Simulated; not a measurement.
Neutral californium, 98 electrons, occupied as [Rn] 5f10 7s2.

All-electron calculation, Dirac Kohn-Sham, Slater X-alpha with alpha = 0.667, spin-unpolarised, spherical densities, point nucleus; open shells fill j = l - 1/2 first. Program: a radial shooting solver on a logarithmic mesh with Libxc functionals.

Energy parts (eV):
part                   energy
total              -900227.05
kinetic            1149837.15
electron-nucleus  -2368812.44
Hartree             332709.93
exchange            -13961.69

Orbitals (lengths in bohr, moments of r in powers of bohr; r(90%) holds 90 % of the orbital's charge):
\begin{tabular}{lrrrrr}
orbital & occ. & eigenvalue (eV) & <1/r> & r(90%) & <r^2> \\ \hline
1s1/2 & 2 & -135352.7 & 138.9 & 0.0231 & 0.0002173 \\
2s1/2 & 2 & -25901.80 & 35.60 & 0.0813 & 0.003168 \\
2p1/2 & 2 & -25019.47 & 35.43 & 0.0700 & 0.002152 \\
2p3/2 & 4 & -19751.69 & 24.52 & 0.0848 & 0.003311 \\
3s1/2 & 2 & -6664.741 & 12.83 & 0.198 & 0.02057 \\
3p1/2 & 2 & -6265.045 & 12.70 & 0.190 & 0.01836 \\
3p3/2 & 4 & -5031.142 & 9.804 & 0.217 & 0.02442 \\
3d3/2 & 4 & -4416.738 & 9.711 & 0.194 & 0.01816 \\
3d5/2 & 6 & -4176.253 & 9.169 & 0.201 & 0.01975 \\
4s1/2 & 2 & -1755.939 & 5.500 & 0.414 & 0.09419 \\
4p1/2 & 2 & -1573.009 & 5.380 & 0.415 & 0.09323 \\
4p3/2 & 4 & -1240.917 & 4.383 & 0.468 & 0.1195 \\
4d3/2 & 4 & -955.6357 & 4.211 & 0.471 & 0.1168 \\
4d5/2 & 6 & -896.1328 & 4.020 & 0.486 & 0.1249 \\
4f5/2 & 6 & -519.8909 & 3.777 & 0.482 & 0.1143 \\
4f7/2 & 8 & -503.5819 & 3.705 & 0.490 & 0.1180 \\
5s1/2 & 2 & -398.8150 & 2.489 & 0.831 & 0.3884 \\
5p1/2 & 2 & -324.4293 & 2.373 & 0.865 & 0.4160 \\
5p3/2 & 4 & -239.5151 & 1.992 & 0.981 & 0.5344 \\
5d3/2 & 4 & -131.7366 & 1.772 & 1.10 & 0.6535 \\
5d5/2 & 6 & -119.1582 & 1.695 & 1.14 & 0.7031 \\
5f5/2 & 6 & -3.5536 & 1.145 & 1.95 & 1.809 \\
5f7/2 & 4 & -1.9562 & 1.101 & 2.07 & 2.046 \\
6s1/2 & 2 & -54.8499 & 1.032 & 1.86 & 1.907 \\
6p1/2 & 2 & -33.0862 & 0.9093 & 2.12 & 2.415 \\
6p3/2 & 4 & -20.1707 & 0.7379 & 2.56 & 3.481 \\
7s1/2 & 2 & -3.3305 & 0.3143 & 5.98 & 18.29 \\
\end{tabular}

The highest occupied level is 5f7/2 at -1.956 eV. Summed over all electrons, <r^2> = 92.85 bohr^2, which gives a Langevin (diamagnetic) susceptibility term of -73.5 x 10^-6 cm^3/mol. For comparison, the ionisation energy in NIST's Atomic Spectra Database is 6.282 eV (measured). In exact Kohn-Sham theory the highest level is minus the ionisation energy, but local and semilocal functionals leave it too shallow, through self-interaction and a potential that decays too fast; potentials with the right tail come closer. The density falls to 0.001 e/bohr^3 at r = 5.10 bohr.

Beside tabulated values, note that spin-unpolarised runs miss the spin-polarisation part of the exchange energy of open shells.

Run time: the calculation behind this took 0.21 s of wall time on one thread (processor not recorded).
